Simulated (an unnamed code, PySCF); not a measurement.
This PySCF input computes a r2SCAN/def2-TZVPD energy:

```python
from pyscf import gto, scf, dft

mol = gto.M(
    atom='''
    Si   -0.00000000   -0.00000000   -1.76183866
    C     0.00000000    0.00000000    0.00000000
    Si    0.00000000    0.00000000    1.76183866
    ''',
    basis='def2-tzvpd',
    charge=1,
    spin=1,
    symmetry='D2h',
    verbose=4,
)

mf = dft.UKS(mol, xc='r2scan').density_fit(auxbasis='def2-universal-jkfit')
mf.grids.level = 4
mf.conv_tol = 1e-9
mf.max_cycle = 100
mf.max_memory = 1500
mf.kernel()
if not mf.converged:
    mf = mf.newton()
    mf.kernel(mf.make_rdm1())
mf.analyze()
```

### Question
Write the same calculation for the unnamed code and say what it gives.

### Answer

Unnamed-code input:
```yaml
crystal:
  periodic: [false, false, false]
  atoms:
    - {symbol: Si, position_ang: [-0.00000000, -0.00000000, -1.76183866]}
    - {symbol: C, position_ang: [0.00000000, 0.00000000, 0.00000000]}
    - {symbol: Si, position_ang: [0.00000000, 0.00000000, 1.76183866]}
basis:
  gaussian:
    orbitals: def2-TZVPD
hamiltonian:
  xc: {name: r2SCAN}
total_charge: 1
magnetization: {spin_polarized: true, initial_magnetization: 1}
output: {forces: true}
```
It gives -616.58515 Eh, and PySCF -616.57839 Eh, a difference of 6.76 mEh. That is more than fitting and grids explain: the two runs ended on different electronic states of linear Si₂C⁺. PySCF, run with D2h symmetry, converged on a higher state with the unpaired electron in a σ orbital, while the unnamed code's search went on to a lower state.
